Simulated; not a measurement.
The numbers below are computed, except where a source is named.
Valence configurations of neutral tennessine (all share [Rn]). Code: a radial shooting solver on a logarithmic mesh with Libxc functionals. Model: Dirac Kohn-Sham, LDA (Slater exchange, Perdew-Wang correlation), spin-unpolarised, spherical densities, point nucleus; open shells fill j = l - 1/2 first. Order these by energy: 5f14 6d10 7s1 7p6; 5f13 6d10 7s2 7p6; 5f14 6d9 7s2 7p6; 5f14 6d9.5 7s2 7p5.5; 5f14 6d10 7s1.5 7p5.5; 5f14 6d10 7s2 7p5.

Answer. From the lowest, in eV above it: 5f14 6d10 7s2 7p5 0.000; 5f14 6d10 7s1.5 7p5.5 9.921; 5f14 6d9.5 7s2 7p5.5 11.606; 5f14 6d10 7s1 7p6 20.094; 5f14 6d9 7s2 7p6 23.888; 5f13 6d10 7s2 7p6 133.43. A standard periodic table (an extrapolation for this element) lists [Rn] 5f14 6d10 7s2 7p5 as the ground configuration; this level of theory agrees among the configurations tried. The energies are those of spherical spin-averaged densities, not of single terms.

Cost: 6 timed runs behind this took 0.26 to 0.28 s of wall time each (median 0.28 s), on one thread (processor not recorded).
